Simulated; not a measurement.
Species: Ds. Configuration: [Hg] 5f14 6p4 6d9 7s1 6f2 (a chosen configuration; the ground configuration is not known).

Method: scalar-relativistic Kohn-Sham, LDA (Slater exchange, Perdew-Wang correlation), spin-polarised, spherical densities, point nucleus; open shells are filled with parallel spins first (spin-orbit coupling, left out, can overturn this in heavy ions); computed with a radial shooting solver on a logarithmic mesh with Libxc functionals.

Energy parts (hartree):
part                        energy
total                  -44775.4744
kinetic                 59277.9494
electron-nucleus      -119360.8831
Hartree                 15946.3435
exchange-correlation     -638.8843

Orbitals (lengths in bohr, moments of r in powers of bohr):
orbital  occ.  eigenvalue (hartree)       <r^4>      <r>    <1/r>
1s up       1             -6766.242   6.844e-08  0.01008    182.6
1s down     1             -6766.235   6.844e-08  0.01008    182.6
2s up       1             -1365.960   8.449e-06  0.04239    42.94
2s down     1             -1365.954   8.449e-06  0.04239    42.94
2p up       3             -1032.576  0.00001011  0.04257    30.59
2p down     3             -1032.569  0.00001011  0.04257    30.59
3s up       1             -364.3446   0.0003014   0.1106    15.29
3s down     1             -364.3395   0.0003014   0.1106    15.29
3p up       3             -275.3645   0.0004426   0.1202    11.96
3p down     3             -275.3593   0.0004426   0.1202    11.96
3d up       5             -220.7104   0.0003553   0.1108    10.80
3d down     5             -220.7051   0.0003553   0.1108    10.80
4s up       1             -103.2904    0.005664   0.2363    6.671
4s down     1             -103.2831    0.005664   0.2363    6.671
4p up       3             -74.55600    0.009163   0.2649    5.420
4p down     3             -74.54838    0.009162   0.2649    5.420
4d up       5             -53.76323     0.01115   0.2735    4.855
4d down     5             -53.75513     0.01115   0.2735    4.856
4f up       7             -34.14238     0.01028   0.2602    4.501
4f down     7             -34.13471     0.01028   0.2602    4.501
5s up       1             -26.72221     0.08312   0.4678    3.149
5s down     1             -26.70803     0.08309   0.4678    3.149
5p up       3             -17.20904      0.1528   0.5418    2.570
5p down     3             -17.19425      0.1525   0.5417    2.571
5d up       5              -9.70754      0.2673   0.6137    2.188
5d down     5              -9.68835      0.2657   0.6131    2.190
5f up       7              -2.83323      0.7243   0.7487    1.735
5f down     7              -2.80036      0.7103   0.7456    1.741
6s up       1              -5.17704       1.505   0.9650    1.414
6s down     1              -5.11666       1.494   0.9628    1.419
6p up       3              -2.67348       3.838    1.207    1.088
6p down     1              -2.59892       3.848    1.206    1.090
6d up       5              -0.82203       17.38    1.694   0.7582
6d down     4              -0.75348       18.51    1.713   0.7507
6f up       2              -0.02398       20220    9.846   0.1219
6f down     0              -0.00923       53060    12.36  0.09774
7s up       1              -0.78289       50.01    2.291   0.5564
7s down     0              -0.73392       52.73    2.317   0.5489
7p up       0              -0.34623       209.7    3.224   0.3880
7p down     0              -0.31317       226.6    3.285   0.3798
7d up       0              -0.08920        3199    6.263   0.1976
7d down     0              -0.06714        3878    6.488   0.1919

The highest occupied level is 6f up at -0.652 eV. The configuration is held as typed, so some empty levels lie below it. Summed over all electrons, <r^2> = 286.3 bohr^2, which gives a Langevin (diamagnetic) susceptibility term of -227 x 10^-6 cm^3/mol. The density falls to 0.001 e/bohr^3 at r = 4.01 bohr. Spin moment in Bohr magnetons: 6.

The calculation behind this took 0.47 s on one thread (processor not recorded).
